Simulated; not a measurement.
Dispersion coefficients C6 (hartree bohr^6) between ground-configuration atoms and ions, from the Casimir-Polder integral (3/pi) of alpha_A(iw) alpha_B(iw). Method: non-relativistic Kohn-Sham, LB94 model potential, spin-polarised, spherical densities, point nucleus; open shells are filled with parallel spins first (spin-orbit coupling, left out, can overturn this in heavy ions); computed with a radial shooting solver on a logarithmic mesh with Libxc functionals. Response by self-consistent Sternheimer equations with the Hartree and adiabatic LDA kernel. For heavy and open-shell atoms this level of theory can miss by tens of per cent.

C6       Xe    Cs+   Ba2+   La3+   Ce4+   Pr5+   Nd6+   Pm7+   Sm8+
Xe    289.3
Cs+   200.7  142.0
Ba2+  149.4  107.1  81.71
La3+  116.2  84.26  64.79  51.70
Ce4+  93.29  68.20  52.79  42.36  34.86
Pr5+  76.63  56.41  43.91  35.39  29.24  24.60
Nd6+  62.17  45.82  35.71  28.82  23.84  20.08  16.41
Pm7+  51.49  38.04  29.71  24.02  19.91  16.80  13.74  11.52
Sm8+  42.79  31.65  24.75  20.04  16.63  14.05  11.51  9.659  8.104

Static polarisabilities (bohr^3): Xe ([Xe]) 27.36, Cs+ ([Xe]) 16.34, Ba2+ ([Xe]) 11.06, La3+ ([Xe]) 8.050, Ce4+ ([Xe]) 6.142, Pr5+ ([Xe]) 4.848, Nd6+ ([Kr] 4d10 4f2 5s2 5p4) 3.931, Pm7+ ([Kr] 4d10 4f3 5s2 5p3) 3.225, Sm8+ ([Kr] 4d10 4f4 5s2 5p2) 2.670. The combination rule 2 Ca Cb / ((alpha_b/alpha_a) Ca + (alpha_a/alpha_b) Cb) gives 52.67 for Ba2+-Ce4+, against 52.79 from the integral.

Cost: 9 timed runs behind this took 1.4 to 1.6 s of wall time each (median 1.5 s), on one thread (processor not recorded).
